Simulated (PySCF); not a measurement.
One of the candidates below gave these computed data.

All candidates are C5H6N2O.

| technique | computed result |
| --- | --- |
| 1H NMR | chemical shifts (computed TMS as zero) by class: 10.22 (1 H), 7.31 (1 H), 7.07 (1 H), 4.04 (3 H) ppm [GIAO PBE0/pcSseg-1] |
| 13C NMR | chemical shifts (computed TMS as zero) by class: 191.1 (1 C), 157.6 (1 C), 135.3 (1 C), 113.6 (1 C), 40.0 (1 C) ppm [GIAO PBE0/pcSseg-1] |
| Rotational structure | rotational constants A, B, C: 6.796, 1.329, 1.119 GHz [GFN2-xTB] |
| NMR, other nuclei | isotropic shieldings of nuclei other than C and H, by class: -101 (1 N), 35 (1 N), -324 (1 O) ppm [GIAO PBE0/pcSseg-1] |
| Dipole | 5.59 D [PBE0/pcSseg-1] |

The electronic properties come from PySCF, for the isolated species, density fitting. Levels stand in brackets. Isolated species at its GFN2-xTB geometry (one conformer only). NMR values are class means; diastereotopic atoms form classes of their own.

Problem. Which candidate is it?
A. `CC(=O)N/C=C/C#N`
B. `Nc1cnccc1O`
C. `Cn1ccc(C=O)n1`

Solution. C. It is `Cn1ccc(C=O)n1`. Numbering: `[CH3:1][n:2]1[cH:3][cH:4][c:5]([CH:6]=[O:7])[n:8]1`. Its formula, C5H6N2O, gives 4 degrees of unsaturation: 1 ring and 3 π bonds in the structure found (Kekulé form). 5 carbons fall into 5 classes; from least to most shielded: aldehyde carbon [C6] (191.1 ppm), substituted aromatic carbon [C5] (157.6 ppm), aromatic CH next to a ring nitrogen [C3] (135.3 ppm), aromatic CH carbon [C4] (113.6 ppm), N-methyl carbon [C1] (40.0 ppm). Hydrogen classes from least to most shielded: 1 H on an aldehyde carbon, C6 (10.22 ppm), 1 H on an aromatic CH next to a ring nitrogen, C3 (7.31 ppm), 1 H on an aromatic CH carbon, C4 (7.07 ppm), 3 H on an N-methyl carbon, C1 (4.04 ppm, a mean of values up to 0.5 ppm apart in this geometry). The other shieldings belong to: -101 ppm, pyridine-type nitrogen [N8]; 35 ppm, pyrrole-type nitrogen [N2]; -324 ppm, aldehyde oxygen [O7]. By its constants the optimised geometry is an asymmetric top.

The others, at the same levels:
- `Nc1cnccc1O` fails: its computed 13C shifts are 154.2 (1 C), 144.1 (1 C), 140.5 (1 C), 136.1 (1 C), 112.9 (1 C) ppm, 1H shifts are 8.26 (1 H), 8.06 (1 H), 6.47 (1 H), 4.15 (1 H), 3.49 (2 H) ppm and rotational constant A is 3.401 GHz (against 6.796 GHz).
- `CC(=O)N/C=C/C#N` fails: its computed 13C shifts are 167.8 (1 C), 148.5 (1 C), 121.7 (1 C), 80.6 (1 C), 24.4 (1 C) ppm, 1H shifts are 7.86 (1 H), 6.54 (1 H), 4.57 (1 H), 2.05 (3 H) ppm and rotational constant A is 8.282 GHz (against 6.796 GHz).

Each candidate is one conformer, not necessarily the lowest. The conformers computed, where there is a choice (atom-mapped SMILES and torsion angles):
- `[CH3:1][n:2]1[cH:3][cH:4][c:5]([CH:6]=[O:7])[n:8]1`: C4–C5–C6–O7 0°
- `[NH2:1][c:2]1[cH:3][n:4][cH:5][cH:6][c:7]1[OH:8]`: H–N1–C2–C3 24°, H–N1–C2–C3 164°, H–O8–C7–C6 2°
- `[CH3:1][C:2](=[O:3])[NH:4]/[CH:5]=[CH:6]/[C:7]#[N:8]`: C1–C2–N4–C5 180°, C2–N4–C5–C6 180°

Timing: 4 timed runs behind this (inputs of 14 atoms) took 16 to 37 s of wall time each, on one thread of Arm Neoverse V1 (where recorded). Some hosts were shared, so the times are rough.
